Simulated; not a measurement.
Species: Np. Configuration: [Rn] 5f4 6d1 7s2.

All-electron calculation, Dirac Kohn-Sham, BLYP, spin-unpolarised, spherical densities, finite nucleus; open shells fill j = l - 1/2 first; Fermi nuclear charge, rms radius 5.7436 fm. Program: a radial shooting solver on a logarithmic mesh with Libxc functionals.

Energy parts (eV):
total: -785358.76
kinetic: 966017.02
electron-nucleus: -2030539.73
Hartree: 292481.53
exchange-correlation: -13317.58

Orbitals (lengths in bohr, moments of r in powers of bohr; r(max) is where P^2 peaks):
| orbital | occ. | eigenvalue (eV) | <r^4> | <1/r> | r(max) |
|---|---|---|---|---|---|
| 1s1/2 | 2 | -118743.9 | 1.853e-07 | 124.8 | 0.007972 |
| 2s1/2 | 2 | -22270.24 | 0.00002500 | 31.65 | 0.04778 |
| 2p1/2 | 2 | -21507.16 | 0.00001422 | 31.64 | 0.03397 |
| 2p3/2 | 4 | -17467.58 | 0.00002734 | 23.08 | 0.04303 |
| 3s1/2 | 2 | -5641.752 | 0.0008884 | 11.51 | 0.1349 |
| 3p1/2 | 2 | -5289.052 | 0.0007505 | 11.42 | 0.1247 |
| 3p3/2 | 4 | -4355.727 | 0.001208 | 9.159 | 0.1427 |
| 3d3/2 | 4 | -3790.007 | 0.0007625 | 9.063 | 0.1096 |
| 3d5/2 | 6 | -3601.697 | 0.0008734 | 8.610 | 0.1144 |
| 4s1/2 | 2 | -1446.596 | 0.01794 | 4.935 | 0.3000 |
| 4p1/2 | 2 | -1286.089 | 0.01819 | 4.828 | 0.2957 |
| 4p3/2 | 4 | -1041.414 | 0.02802 | 4.049 | 0.3305 |
| 4d3/2 | 4 | -783.9518 | 0.02923 | 3.870 | 0.3181 |
| 4d5/2 | 6 | -739.0875 | 0.03292 | 3.711 | 0.3281 |
| 4f5/2 | 6 | -400.5332 | 0.03450 | 3.449 | 0.2783 |
| 4f7/2 | 8 | -388.7326 | 0.03654 | 3.389 | 0.2827 |
| 5s1/2 | 2 | -323.0012 | 0.3202 | 2.197 | 0.6218 |
| 5p1/2 | 2 | -259.9785 | 0.3825 | 2.087 | 0.6389 |
| 5p3/2 | 4 | -201.2422 | 0.5951 | 1.797 | 0.7109 |
| 5d3/2 | 4 | -108.5106 | 1.003 | 1.575 | 0.7665 |
| 5d5/2 | 6 | -99.7756 | 1.145 | 1.514 | 0.7901 |
| 6s1/2 | 2 | -49.0206 | 7.768 | 0.9258 | 1.321 |
| 6p1/2 | 2 | -30.7084 | 12.81 | 0.8187 | 1.439 |
| 6p3/2 | 4 | -21.1707 | 23.23 | 0.6942 | 1.637 |
| 7s1/2 | 2 | -4.0983 | 536.3 | 0.3118 | 3.421 |
| 5f5/2 | 4 | -4.0627 | 15.84 | 0.9645 | 1.013 |
| 5f7/2 | 0 | -3.1130 | 20.05 | 0.9343 | 1.034 |
| 6d3/2 | 1 | -2.3146 | 305.5 | 0.4135 | 2.317 |
| 6d5/2 | 0 | -1.8178 | 436.3 | 0.3834 | 2.457 |
| 7p1/2 | 0 | -1.4392 | 2109 | 0.2281 | 4.433 |
| 7p3/2 | 0 | -0.8882 | 4635 | 0.1884 | 5.304 |

The highest occupied level is 6d3/2 at -2.315 eV. The configuration is held as typed, so some empty levels lie below it. The electron density at the nucleus is 6.757e+06 e/bohr^3. Summed over all electrons, <r^2> = 103.1 bohr^2, which gives a Langevin (diamagnetic) susceptibility term of -81.6 x 10^-6 cm^3/mol. For comparison, the ionisation energy in NIST's Atomic Spectra Database is 6.266 eV (measured). In exact Kohn-Sham theory the highest level is minus the ionisation energy, but local and semilocal functionals leave it too shallow, through self-interaction and a potential that decays too fast; potentials with the right tail come closer.

Run on one thread of a shared host, so times are rough (Arm Neoverse N1): 0.29 s of CPU time, 0.29 s wall, 15 iterations on 2440 mesh points.

Beside tabulated values, note that spin-unpolarised runs miss the spin-polarisation part of the exchange energy of open shells.
